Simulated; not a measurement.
`C=C[CH2][GeH3]` + `OBS` → `C=CSBO` + `[CH3][GeH3]`  (substitution at a C–C bond)

Calculated with an electronic-structure code (gas phase, PBE0-D4/def2-TZVP geometries, no zero-point term in ΔE). CCSD(T)/CBS adds triple-zeta CCSD(T) − MP2 to the extrapolated MP2 energy (def2 sets, frozen cores). Functionals use def2-TZVPP. B3LYP here is the variant with VWN-RPA as its local correlation; programs differ in this. For Ge outer-core shells are correlated without core-valence functions, which leaves a few kJ/mol of doubt a bond. Scalar relativity is left out up to krypton. One conformer a species, not always the lowest.

`C=C[CH2][GeH3]`:

Cartesian coordinates in Å:
```
C -0.004 -0.893 1.866
C 0.371 0.091 1.057
C 0.754 -0.066 -0.369
Ge -0.660 0.613 -1.564
H -0.030 -1.925 1.529
H -0.296 -0.701 2.891
H 0.377 1.110 1.442
H 0.930 -1.114 -0.621
H 1.664 0.496 -0.600
H -1.001 2.066 -1.189
H -1.920 -0.254 -1.413
H -0.185 0.575 -3.029
```

`OBS`:

```xyz
6

O    -0.407   -1.261   -0.690
B     0.287   -0.241   -0.140
S    -0.555    1.156    0.652
H    -1.364   -1.187   -0.629
H     1.478   -0.283   -0.188
H     0.560    1.816    0.994
```

`C=CSBO`:

Cartesian coordinates in Å:
```
C -0.459 -0.584 1.478
C 0.819 -0.501 1.133
S 1.560 0.075 -0.353
B 0.300 0.608 -1.516
O -1.033 0.569 -1.278
H -0.714 -0.975 2.457
H -1.265 -0.279 0.826
H 1.591 -0.822 1.826
H 0.749 1.012 -2.552
H -1.547 0.896 -2.020
```

`[CH3][GeH3]`:

Cartesian coordinates in Å:
```
C 0.316 -0.580 0.798
Ge -0.279 0.513 -0.707
H 0.716 0.054 1.591
H -0.518 -1.156 1.201
H 1.095 -1.272 0.479
H -1.377 1.494 -0.257
H -0.849 -0.378 -1.825
H 0.897 1.324 -1.280
```

(1) Is it downhill or uphill in electronic energy at CCSD(T)/CBS, and by how much? (Estimate.)

(2) What do these levels give: r2SCAN-D4, PBE0-D4, B3LYP-D4, ωB97M-V, PBE, r2SCAN, PBE0, CCSD/def2-TZVPP, CCSD(T)/def2-TZVPP, MP2/def2-QZVPP, SCS-MP2/def2-QZVPP, MP2/CBS(def2)? (Best estimate.)

Largest T1 diagnostic among the species: 0.014.

Answers

(1) The calculation gave: Uphill: ΔE = +11.8 kJ/mol.

(2) The calculation gave: r2SCAN-D4 7.1, PBE0-D4 8.6, B3LYP-D4 7.1, ωB97M-V 10.9, PBE 5.6, r2SCAN 7.1, PBE0 9.1, CCSD/def2-TZVPP 15.1, CCSD(T)/def2-TZVPP 12.7, MP2/def2-QZVPP 10.6, SCS-MP2/def2-QZVPP 11.6, MP2/CBS(def2) 10.3 kJ/mol.

In def2-TZVPP, CCSD(T) changes the Hartree–Fock value by −4.9 kJ/mol (the triples alone add −2.4 kJ/mol) and MP2 changes it by −6.4 kJ/mol. From PBE to PBE0 (25 % exact exchange), in def2-TZVPP and without D4, ΔE moves by +3.5 kJ/mol.

Wall-clock times of runs on species here (6 to 12 atoms): PBE0-D4/def2-TZVPP single point (4 runs), 0.85 to 2.8 s each; B3LYP-D4/def2-TZVPP single point (4 runs), 1.1 to 4.1 s each; B97M-V/def2-TZVPP single point (3 runs), 2.1 to 8 s each; PBE0-D4/def2-TZVP relaxation (4 runs), 6 to 24 s each; MP2/def2-QZVPP single point (4 runs), 4.2 to 20 s each; PBE0-D4/def2-TZVP vibrational analysis (3 runs), 20 s to 1.8 min each. They ran on 2 to 4 threads of Arm Neoverse V1 or Intel Xeon Platinum 8488C (where recorded). Some hosts were shared with other jobs. The program was a development build.
